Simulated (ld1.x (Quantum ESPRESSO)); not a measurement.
# Configuration tests for berkelium (RRKJ)

- Element: Bk (Z = 97)
- Generator: ld1.x (Quantum ESPRESSO) 7.5
- Type: norm-conserving RRKJ (Kleinman–Bylander form)
- Functional: PBE
- Relativity: fully relativistic
- Frozen core: [Xe] 4f14 5d10
- Valence charge: 19
- Reference configuration: 5f9 6s2 6p6 6d1 7s1 7p0
- Partial waves: 6p (bound): rc 2.15 bohr; 6d (bound): rc 2.70 bohr; 5f (bound): rc 1.45 bohr; 6s (bound): rc 1.84 bohr
- Local potential: the s channel
- Core correction: Bessel-smoothed model core inside 0.85 bohr

Open shells are filled in proportion to 2j + 1 (rel_dist='average').

Occupied shells without a wave of their own: 7s. They enter only through the test configuration that unscreens the potential, and ld1.x also counts them in the model core charge.

Energies are relative to the spin-unpolarised reference configuration 5f9 6s2 6p6 6d1 7s1 7p0; without spin polarisation the order of configurations can differ from experiment.

ld1.x takes every shell without a wave as core, so the model core holds the 7s electrons as well and exchange and correlation see them twice. This cancels in the reference configuration, but the file is broken for other ones, and its errors say nothing about a proper core correction.

```csv
valence configuration,charge,ΔE all-electron (eV),error AE − PS (meV)
5f9 6s2 6p6 6d0 7s2 7p0,0,-3.025,+393
5f9 6s2 6p6 6d0 7s1 7p0,+1,3.522,-61
5f9 6s2 6p6 6d0 7s0 7p0,+2,15.714,-933
5f8 6s2 6p6 6d1 7s2 7p0,0,0.943,+568
5f8 6s2 6p6 6d0 7s2 7p0,+1,6.076,+800
5f9 6s2 6p5 6d0 7s2 7p0,+1,26.844,+654
5f9 6s2 6p6 6d0 7s0 7p2,0,3.489,-536
```

A Bessel basis up to 400 Ry misses an occupied level by 0.97 Ry, so cutoffs and ghosts were not judged. The potential misses its own reference levels by up to 0.4 eV.

The run behind this took 3 s on one thread (processor not recorded).
